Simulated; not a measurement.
Reaction (isomerisation): `C#C[SiH](N)[GaH2]` → `C#[C][Ga]([NH2])[SiH3]`

Isolated molecules relaxed with PBE0-D4/def2-TZVP; ΔE leaves out vibrations. CCSD(T)/CBS is the MP2 limit (def2-TZVPP, def2-QZVPP) plus CCSD(T) − MP2 in def2-TZVPP, frozen cores. DFT in def2-TZVPP. HSE06 is defined as in plane-wave codes. For Ga outer-core shells are correlated without core-valence functions, which leaves a few kJ/mol of doubt a bond. Scalar relativity is left out up to krypton. Each species was taken in one conformer, which may not be the lowest.

`C#C[SiH](N)[GaH2]`:

```xyz
11

C     2.510    0.930    0.149
C     1.359    0.635    0.374
Si   -0.413    0.172    0.570
N    -0.695   -1.405    1.199
Ga   -1.269    0.352   -1.674
H     3.527    1.192   -0.034
H    -0.978    1.142    1.544
H    -0.448   -1.616    2.154
H    -0.543   -2.205    0.606
H    -1.311   -0.921   -2.603
H    -1.738    1.723   -2.284
```

`C#[C][Ga]([NH2])[SiH3]`:

```xyz
11

C    -1.311    0.533   -2.770
C    -0.849    0.470   -1.655
Ga   -0.090    0.282    0.098
N    -0.319    1.724    1.168
Si    1.076   -1.663    0.858
H    -1.721    0.595   -3.753
H     0.017    1.785    2.114
H    -0.802    2.559    0.880
H     2.291   -1.899    0.031
H     0.208   -2.868    0.751
H     1.500   -1.519    2.277
```

```csv
level,ΔE (kJ/mol),difference from CCSD(T)/CBS
revPBE-D4,-14.0,14.6
BLYP-D4,-16.9,11.7
PBE0-D4,-16.0,12.6
r2SCANh-D4,-18.0,10.6
HSE06-D4,-16.0,12.6
ωB97X-V,-20.0,8.6
PBE0,-17.8,10.8
r2SCANh,-18.5,10.1
r2SCAN0,-17.5,11.1
HSE06,-17.7,10.9
BHLYP,-16.9,11.7
MP2/def2-SVP,-42.6,-14.0
CCSD(T)/def2-SVP,-44.8,-16.2
CCSD/def2-TZVPP,-28.4,0.2
MP2/def2-QZVPP,-27.7,0.9
MP2/CBS(def2),-27.3,1.3
CCSD(T)/CBS,-28.6,0
```

Largest T1 diagnostic among the species: 0.014.

From BLYP to BHLYP (50 % exact exchange), in def2-TZVPP and without D4, ΔE moves by +4.9 kJ/mol. At CCSD(T), def2-SVP lies −16.2 kJ/mol from the extrapolated value and def2-TZVPP −1.7 kJ/mol.

CCSD(T)/CBS has its own doubt, a few kJ/mol and more with outer-core shells, so smaller differences from it don't rank the levels.

Wall-clock times of runs on species here (11 atoms): revPBE-D4/def2-TZVPP single point (2 runs), 2.2 to 3.4 s each on 2 to 4 threads; PBE0-D4/def2-TZVPP single point (2 runs), 3.6 to 6 s each on 2 to 4 threads; MP2/def2-QZVPP single point (2 runs), 4.7 to 28 s each on 2 to 4 threads, plus one NVIDIA H100 GPU for one of the runs; CCSD(T)/def2-TZVPP single point (2 runs), 3.7 s to 3.9 min each on 2 to 4 threads, plus one NVIDIA H100 GPU for one of the runs. They ran on AMD EPYC 7R13 or Arm Neoverse V2. The hosts and some GPUs were shared, so the times are rough. The program was a development build.
